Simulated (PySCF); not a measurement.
PySCF input for C5H5Cl, SMILES C=CC=C=CCl, PBE/def2-TZVP. Geometry optimised at PBE0-D3(BJ)/def2-SVP. This is a generated structure with no PubChem entry under its InChIKey; it may be hypothetical. Other conformers were not sampled.

```python
import numpy as np
from pyscf import gto, scf, dft, lo
from pyscf.data import radii
from pyscf.prop.polarizability import rks as pol

mol = gto.M(
    atom='''
    C    -3.34430161   -0.89997346    0.63431760
    C    -2.12462948   -0.79260125    0.09060180
    C    -0.93190827   -0.45720030    0.85792842
    C     0.28017727   -0.35236422    0.35164395
    C     1.48187983   -0.25829225   -0.14861970
    Cl    2.14309349    1.22339192   -0.77576811
    H    -4.21733316   -1.15133021    0.02817178
    H    -3.50668487   -0.73818484    1.70440136
    H    -1.98481401   -0.95787712   -0.98258824
    H    -1.06264339   -0.28227212    1.93501797
    H     2.17157974   -1.10540923   -0.21217720
    ''',
    basis='def2-TZVP',
    charge=0,
    spin=0,
    max_memory=1600,
    verbose=4,
)
mf = dft.RKS(mol, xc='pbe').density_fit(auxbasis='def2-universal-jkfit')
mf.grids.level = 3
mf.conv_tol = 1e-10
mf.max_cycle = 100
mf.kernel()
mf.analyze()

dm = mf.make_rdm1()
dma, dmb = (dm[0], dm[1]) if dm.ndim == 3 else (dm / 2, dm / 2)
S, Zs, sl = mol.intor('int1e_ovlp'), mol.atom_charges(), mol.aoslice_by_atom()[:, 2:]
def atom_sum(d, blocks=sl):
    return np.array([d[p0:p1].sum() for p0, p1 in blocks])
pop = {'Mulliken': (atom_sum(np.diag(dma @ S)), atom_sum(np.diag(dmb @ S)))}
for name, c in (('lowdin', lo.orth_ao(mol, 'lowdin', pre_orth_ao=None)), ('meta_lowdin', lo.orth_ao(mol, 'meta_lowdin'))):
    c = S @ c
    pop[name] = (atom_sum(np.diag(c.T @ dma @ c)), atom_sum(np.diag(c.T @ dmb @ c)))
orbo = mf.mo_coeff[:, mf.mo_occ > 0]
c = S @ lo.vec_lowdin(lo.iao.iao(mol, orbo), S)
ref = lo.iao.reference_mol(mol).aoslice_by_atom()[:, 2:]
pop['IAO'] = (atom_sum(np.diag(c.T @ dma @ c), ref), atom_sum(np.diag(c.T @ dmb @ c), ref))
for name, (a, b) in pop.items():
    print(name, 'charges', (Zs - a - b).round(4), 'spin', (a - b).round(4))
PS, RS = (dma + dmb) @ S, (dma - dmb) @ S
mayer = np.array([[(PS[a:b, c:d] * PS[c:d, a:b].T + RS[a:b, c:d] * RS[c:d, a:b].T).sum() for c, d in sl] for a, b in sl])
c = S @ lo.orth_ao(mol, 'lowdin', pre_orth_ao=None)
wa, wb = c.T @ dma @ c, c.T @ dmb @ c
wiberg = np.array([[2 * (wa[a:b, e:f]**2 + wb[a:b, e:f]**2).sum() for e, f in sl] for a, b in sl])
for i in range(mol.natm):
    for j in range(i):
        if max(mayer[i, j], wiberg[i, j]) > 0.1:
            print(f'bond order {mol.atom_symbol(j)}{j + 1}-{mol.atom_symbol(i)}{i + 1}: Mayer {mayer[i, j]:.3f}, Wiberg (Lowdin) {wiberg[i, j]:.3f}')
# multipoles about the centre of nuclear charge
Zn = np.array([gto.charge(mol.atom_pure_symbol(i)) for i in range(mol.natm)])
O = Zn @ mol.atom_coords() / Zn.sum()
R = mol.atom_coords() - O
with mol.with_common_orig(O):
    r, rr = mol.intor('int1e_r'), mol.intor('int1e_rr').reshape(3, 3, mol.nao, mol.nao)
dip = (Zs @ R - np.einsum('xij,ij->x', r, dma + dmb)) * 2.541746473
q2 = np.einsum('a,ax,ay->xy', Zs, R, R) - np.einsum('xyij,ij->xy', rr, dma + dmb)
quad = (1.5 * q2 - 0.5 * np.trace(q2) * np.eye(3)) * 1.3450342
print('dipole / D', dip.round(4), 'traceless quadrupole (Buckingham) / D A', quad.round(4))
# charges fitted to the electrostatic potential on shells of 1.4 to 2.0 van der Waals radii
rv = radii.VDW[Zn]
leb = dft.LebedevGrid.MakeAngularGrid(50)[:, :3]
pts = np.vstack([p for s in (1.4, 1.6, 1.8, 2.0) for i in range(mol.natm) for p in [mol.atom_coord(i) + s * rv[i] * leb]
                 for p in [p[(np.linalg.norm(p[:, None] - mol.atom_coords(), axis=2) >= s * rv - 1e-6).all(1)]]])
A = 1 / np.linalg.norm(pts[:, None] - mol.atom_coords(), axis=2)
V = A @ Zs - np.hstack([np.einsum('gij,ij->g', mol.intor('int1e_grids', grids=p), dma + dmb) for p in np.array_split(pts, 40)])
n = mol.natm
esp = np.linalg.solve(np.block([[A.T @ A, np.ones((n, 1))], [np.ones((1, n)), np.zeros((1, 1))]]), np.r_[A.T @ V, mol.charge])[:n]
print('ESP charges', esp.round(4))
p = pol.Polarizability(mf)
p.max_cycle_cphf = 60
try:
    alpha = p.polarizability()
except RuntimeError as err:
    print('polarisability failed:', err)
```

Program output:

```
PySCF version 2.14.0

[INPUT] verbose = 4
[INPUT] num. atoms = 11
[INPUT] num. electrons = 52
[INPUT] charge = 0
[INPUT] spin (= nelec alpha-beta = 2S) = 0
[INPUT] symmetry False subgroup None
[INPUT] Mole.unit = angstrom
[INPUT] Symbol           X                Y                Z      unit          X                Y                Z       unit  Magmom
[INPUT]  1 C     -3.344301610000  -0.899973460000   0.634317600000 AA   -6.319814120842  -1.700703358777   1.198686539991 Bohr   0.0
[INPUT]  2 C     -2.124629480000  -0.792601250000   0.090601800000 AA   -4.014967833377  -1.497799288488   0.171212588393 Bohr   0.0
[INPUT]  3 C     -0.931908270000  -0.457200300000   0.857928420000 AA   -1.761051403517  -0.863983351069   1.621249748281 Bohr   0.0
[INPUT]  4 C      0.280177270000  -0.352364220000   0.351643950000 AA    0.529458306628  -0.665871871896   0.664510758860 Bohr   0.0
[INPUT]  5 C      1.481879830000  -0.258292250000  -0.148619700000 AA    2.800347028217  -0.488101612598  -0.280850529715 Bohr   0.0
[INPUT]  6 Cl     2.143093490000   1.223391920000  -0.775768110000 AA    4.049859755438   2.311875671806  -1.465989264071 Bohr   0.0
[INPUT]  7 H     -4.217333160000  -1.151330210000   0.028171780000 AA   -7.969604648447  -2.175698775838   0.053236948641 Bohr   0.0
[INPUT]  8 H     -3.506684870000  -0.738184840000   1.704401360000 AA   -6.626674009456  -1.394967176906   3.220851776736 Bohr   0.0
[INPUT]  9 H     -1.984814010000  -0.957877120000  -0.982588240000 AA   -3.750754887100  -1.810125417787  -1.856822666818 Bohr   0.0
[INPUT] 10 H     -1.062643390000  -0.282272120000   1.935017970000 AA   -2.008104975179  -0.533416999400   3.656654009412 Bohr   0.0
[INPUT] 11 H      2.171579740000  -1.105409230000  -0.212177200000 AA    4.103690966254  -2.088920700266  -0.400956797877 Bohr   0.0

nuclear repulsion = 226.695028346384
number of shells = 88
number of NR pGTOs = 333
number of NR cGTOs = 222
basis = def2-TZVP
ecp = {}


[settings echo left out]
[...]
MO #202 energy= 4.36167439167659   occ= 0
MO #203 energy= 4.37004976158701   occ= 0
MO #204 energy= 4.43200422888517   occ= 0
MO #205 energy= 4.48814874465453   occ= 0
MO #206 energy= 4.60221385830626   occ= 0
MO #207 energy= 4.69026111612698   occ= 0
MO #208 energy= 4.74829532398994   occ= 0
MO #209 energy= 4.84738474791153   occ= 0
MO #210 energy= 4.87279829703656   occ= 0
MO #211 energy= 5.06122175482842   occ= 0
MO #212 energy= 5.14505465900809   occ= 0
MO #213 energy= 5.2439495611223    occ= 0
MO #214 energy= 10.5302580484546   occ= 0
MO #215 energy= 10.578236490139    occ= 0
MO #216 energy= 11.0519877044729   occ= 0
MO #217 energy= 21.8655885521778   occ= 0
MO #218 energy= 22.1279162103062   occ= 0
MO #219 energy= 22.3578100273547   occ= 0
MO #220 energy= 22.4868166422291   occ= 0
MO #221 energy= 23.2089908420725   occ= 0
MO #222 energy= 25.1006689194531   occ= 0
 ** Mulliken pop on meta-lowdin orthogonal AOs  **
 ** Mulliken pop  **
pop of  0 C 1s            1.99985
pop of  0 C 2s            1.03094
pop of  0 C 3s            0.00375
pop of  0 C 4s            0.00049
pop of  0 C 5s            0.00005
pop of  0 C 2px           1.08107
pop of  0 C 2py           1.00800
pop of  0 C 2pz           1.10629
pop of  0 C 3px           0.00505
pop of  0 C 3py           0.00379
pop of  0 C 3pz           0.00424
pop of  0 C 4px           0.00092
pop of  0 C 4py           0.00054
pop of  0 C 4pz           0.00033
pop of  0 C 3dxy          0.00052
pop of  0 C 3dyz          0.00031
pop of  0 C 3dz^2         0.00116
pop of  0 C 3dxz          0.00128
pop of  0 C 3dx2-y2       0.00187
pop of  0 C 4dxy          0.00011
pop of  0 C 4dyz          0.00003
pop of  0 C 4dz^2         0.00022
pop of  0 C 4dxz          0.00034
pop of  0 C 4dx2-y2       0.00009
pop of  0 C 4f-3          0.00023
pop of  0 C 4f-2          0.00012
pop of  0 C 4f-1          0.00013
pop of  0 C 4f+0          0.00066
pop of  0 C 4f+1          0.00016
pop of  0 C 4f+2          0.00060
pop of  0 C 4f+3          0.00040
pop of  1 C 1s            1.99985
pop of  1 C 2s            0.98404
pop of  1 C 3s            0.00413
pop of  1 C 4s            0.00038
pop of  1 C 5s            0.00007
pop of  1 C 2px           1.01638
pop of  1 C 2py           0.98521
pop of  1 C 2pz           1.08230
pop of  1 C 3px           0.00519
pop of  1 C 3py           0.00105
pop of  1 C 3pz           0.00403
pop of  1 C 4px           0.00082
pop of  1 C 4py           0.00020
pop of  1 C 4pz           0.00052
pop of  1 C 3dxy          0.00109
pop of  1 C 3dyz          0.00039
pop of  1 C 3dz^2         0.00084
pop of  1 C 3dxz          0.00145
pop of  1 C 3dx2-y2       0.00172
pop of  1 C 4dxy          0.00005
pop of  1 C 4dyz          0.00005
pop of  1 C 4dz^2         0.00050
pop of  1 C 4dxz          0.00027
pop of  1 C 4dx2-y2       0.00020
pop of  1 C 4f-3          0.00027
pop of  1 C 4f-2          0.00012
pop of  1 C 4f-1          0.00016
pop of  1 C 4f+0          0.00072
pop of  1 C 4f+1          0.00016
pop of  1 C 4f+2          0.00063
pop of  1 C 4f+3          0.00050
pop of  2 C 1s            1.99985
pop of  2 C 2s            0.97026
pop of  2 C 3s            0.00426
pop of  2 C 4s            0.00082
pop of  2 C 5s            0.00012
pop of  2 C 2px           1.02716
pop of  2 C 2py           1.01121
pop of  2 C 2pz           1.08777
pop of  2 C 3px           0.00509
pop of  2 C 3py           0.00107
pop of  2 C 3pz           0.00397
pop of  2 C 4px           0.00185
pop of  2 C 4py           0.00016
pop of  2 C 4pz           0.00069
pop of  2 C 3dxy          0.00111
pop of  2 C 3dyz          0.00033
pop of  2 C 3dz^2         0.00082
pop of  2 C 3dxz          0.00149
pop of  2 C 3dx2-y2       0.00188
pop of  2 C 4dxy          0.00007
pop of  2 C 4dyz          0.00007
pop of  2 C 4dz^2         0.00044
pop of  2 C 4dxz          0.00017
pop of  2 C 4dx2-y2       0.00017
pop of  2 C 4f-3          0.00032
pop of  2 C 4f-2          0.00013
pop of  2 C 4f-1          0.00017
pop of  2 C 4f+0          0.00068
pop of  2 C 4f+1          0.00020
pop of  2 C 4f+2          0.00064
pop of  2 C 4f+3          0.00052
pop of  3 C 1s            1.99984
pop of  3 C 2s            0.95357
pop of  3 C 3s            0.00610
pop of  3 C 4s            0.00074
pop of  3 C 5s            0.00019
pop of  3 C 2px           1.06055
pop of  3 C 2py           0.97470
pop of  3 C 2pz           0.98508
pop of  3 C 3px           0.00479
pop of  3 C 3py           0.00416
pop of  3 C 3pz           0.00425
pop of  3 C 4px           0.00106
pop of  3 C 4py           0.00020
pop of  3 C 4pz           0.00037
pop of  3 C 3dxy          0.00034
pop of  3 C 3dyz          0.00018
pop of  3 C 3dz^2         0.00043
pop of  3 C 3dxz          0.00123
pop of  3 C 3dx2-y2       0.00167
pop of  3 C 4dxy          0.00031
pop of  3 C 4dyz          0.00009
pop of  3 C 4dz^2         0.00016
pop of  3 C 4dxz          0.00028
pop of  3 C 4dx2-y2       0.00011
pop of  3 C 4f-3          0.00047
pop of  3 C 4f-2          0.00023
pop of  3 C 4f-1          0.00001
pop of  3 C 4f+0          0.00059
pop of  3 C 4f+1          0.00046
pop of  3 C 4f+2          0.00127
pop of  3 C 4f+3          0.00124
pop of  4 C 1s            1.99985
pop of  4 C 2s            0.99970
pop of  4 C 3s            0.00531
pop of  4 C 4s            0.00129
pop of  4 C 5s            0.00012
pop of  4 C 2px           1.08141
pop of  4 C 2py           0.96332
pop of  4 C 2pz           1.08310
pop of  4 C 3px           0.00543
pop of  4 C 3py           0.00534
pop of  4 C 3pz           0.00238
pop of  4 C 4px           0.00171
pop of  4 C 4py           0.00087
pop of  4 C 4pz           0.00053
pop of  4 C 3dxy          0.00142
pop of  4 C 3dyz          0.00169
pop of  4 C 3dz^2         0.00209
pop of  4 C 3dxz          0.00177
pop of  4 C 3dx2-y2       0.00277
pop of  4 C 4dxy          0.00030
pop of  4 C 4dyz          0.00007
pop of  4 C 4dz^2         0.00015
pop of  4 C 4dxz          0.00011
pop of  4 C 4dx2-y2       0.00006
pop of  4 C 4f-3          0.00020
pop of  4 C 4f-2          0.00044
pop of  4 C 4f-1          0.00048
pop of  4 C 4f+0          0.00054
pop of  4 C 4f+1          0.00046
pop of  4 C 4f+2          0.00061
pop of  4 C 4f+3          0.00095
pop of  5 Cl 1s           1.99999
pop of  5 Cl 2s           1.99963
pop of  5 Cl 3s           1.86840
pop of  5 Cl 4s           0.00326
pop of  5 Cl 5s           0.00022
pop of  5 Cl 2px          1.99989
pop of  5 Cl 2py          1.99987
pop of  5 Cl 2pz          1.99989
pop of  5 Cl 3px          1.85427
pop of  5 Cl 3py          1.44429
pop of  5 Cl 3pz          1.83506
pop of  5 Cl 4px          0.00270
pop of  5 Cl 4py          0.00456
pop of  5 Cl 4pz          0.00200
pop of  5 Cl 5px          0.00016
pop of  5 Cl 5py          0.00030
pop of  5 Cl 5pz          0.00018
pop of  5 Cl 6px          0.00013
pop of  5 Cl 6py          0.00007
pop of  5 Cl 6pz          0.00005
pop of  5 Cl 3dxy         0.00437
pop of  5 Cl 3dyz         0.00510
pop of  5 Cl 3dz^2        0.00293
pop of  5 Cl 3dxz         0.00130
pop of  5 Cl 3dx2-y2      0.00312
pop of  5 Cl 4dxy         0.00014
pop of  5 Cl 4dyz         0.00005
pop of  5 Cl 4dz^2        0.00002
pop of  5 Cl 4dxz         0.00007
pop of  5 Cl 4dx2-y2      0.00026
pop of  5 Cl 4f-3         0.00015
pop of  5 Cl 4f-2         0.00018
pop of  5 Cl 4f-1         0.00016
pop of  5 Cl 4f+0         0.00012
pop of  5 Cl 4f+1         0.00004
pop of  5 Cl 4f+2         0.00016
pop of  5 Cl 4f+3         0.00028
pop of  6 H 1s            0.86042
pop of  6 H 2s            0.00494
pop of  6 H 3s            0.00269
pop of  6 H 2px           0.00046
pop of  6 H 2py           0.00028
pop of  6 H 2pz           0.00024
pop of  7 H 1s            0.87010
pop of  7 H 2s            0.00468
pop of  7 H 3s            0.00259
pop of  7 H 2px           0.00006
pop of  7 H 2py           0.00025
pop of  7 H 2pz           0.00067
pop of  8 H 1s            0.86423
pop of  8 H 2s            0.00509
pop of  8 H 3s            0.00281
pop of  8 H 2px           0.00010
pop of  8 H 2py           0.00016
pop of  8 H 2pz           0.00067
pop of  9 H 1s            0.85111
pop of  9 H 2s            0.00519
pop of  9 H 3s            0.00292
pop of  9 H 2px           0.00015
pop of  9 H 2py           0.00020
pop of  9 H 2pz           0.00067
pop of  10 H 1s           0.83587
pop of  10 H 2s           0.00613
pop of  10 H 3s           0.00330
pop of  10 H 2px          0.00045
pop of  10 H 2py          0.00053
pop of  10 H 2pz          0.00022
 [note: PySCF takes these on meta-Lowdin orbitals]
 ** Mulliken atomic charges  **
charge of    0C =     -0.25352
charge of    1C =     -0.09332
charge of    2C =     -0.12349
charge of    3C =     -0.00466
charge of    4C =     -0.16448
charge of    5Cl =     -0.03337
charge of    6H =      0.13097
charge of    7H =      0.12164
charge of    8H =      0.12695
charge of    9H =      0.13977
charge of   10H =      0.15350
Dipole moment(X, Y, Z, Debye): -1.13078, -1.14665,  0.58036
Mulliken charges [-0.2559 -0.0452 -0.1411  0.0264 -0.1322 -0.0794  0.1259  0.1151  0.1115
  0.1208  0.154 ] spin [0. 0. 0. 0. 0. 0. 0. 0. 0. 0. 0.]
lowdin charges [-0.1887 -0.1819 -0.1413 -0.0841 -0.4731  0.3587  0.1272  0.1259  0.1513
  0.1647  0.1411] spin [0. 0. 0. 0. 0. 0. 0. 0. 0. 0. 0.]
meta_lowdin charges [-0.2535 -0.0933 -0.1235 -0.0047 -0.1645 -0.0334  0.131   0.1216  0.1269
  0.1398  0.1535] spin [0. 0. 0. 0. 0. 0. 0. 0. 0. 0. 0.]
IAO charges [-0.3075 -0.1285 -0.1584  0.0019 -0.2155 -0.0135  0.1605  0.1501  0.1578
  0.1696  0.1835] spin [0. 0. 0. 0. 0. 0. 0. 0. 0. 0. 0.]
bond order C1-C2: Mayer 1.835, Wiberg (Lowdin) 2.090
bond order C1-C3: Mayer 0.040, Wiberg (Lowdin) 0.257
bond order C2-C3: Mayer 1.089, Wiberg (Lowdin) 1.307
bond order C1-C4: Mayer 0.115, Wiberg (Lowdin) 0.096
bond order C2-C4: Mayer 0.011, Wiberg (Lowdin) 0.252
bond order C3-C4: Mayer 1.819, Wiberg (Lowdin) 1.931
bond order C3-C5: Mayer 0.041, Wiberg (Lowdin) 0.319
bond order C4-C5: Mayer 1.896, Wiberg (Lowdin) 2.114
bond order C4-Cl6: Mayer 0.020, Wiberg (Lowdin) 0.239
bond order C5-Cl6: Mayer 1.155, Wiberg (Lowdin) 1.705
bond order C1-H7: Mayer 0.951, Wiberg (Lowdin) 0.892
bond order C2-H7: Mayer 0.011, Wiberg (Lowdin) 0.118
bond order C1-H8: Mayer 0.947, Wiberg (Lowdin) 0.887
bond order C2-H8: Mayer 0.008, Wiberg (Lowdin) 0.114
bond order C1-H9: Mayer 0.002, Wiberg (Lowdin) 0.110
bond order C2-H9: Mayer 0.947, Wiberg (Lowdin) 0.818
bond order C3-H10: Mayer 0.926, Wiberg (Lowdin) 0.789
bond order C4-H10: Mayer 0.001, Wiberg (Lowdin) 0.122
bond order C4-H11: Mayer -0.006, Wiberg (Lowdin) 0.127
bond order C5-H11: Mayer 0.923, Wiberg (Lowdin) 0.849
dipole / D [-1.1308 -1.1467  0.5804] traceless quadrupole (Buckingham) / D A [[ 3.1072 -1.6071 -0.7944]
 [-1.6071 -3.9563  1.2208]
 [-0.7944  1.2208  0.8491]]
ESP charges [-0.5062  0.015  -0.1683  0.0568 -0.295  -0.0338  0.2004  0.207   0.139
  0.1686  0.2165]
Isotropic polarizability 85.8270281931
Polarizability anisotropy 80.0695982905
```

The calculation finished and met its thresholds.
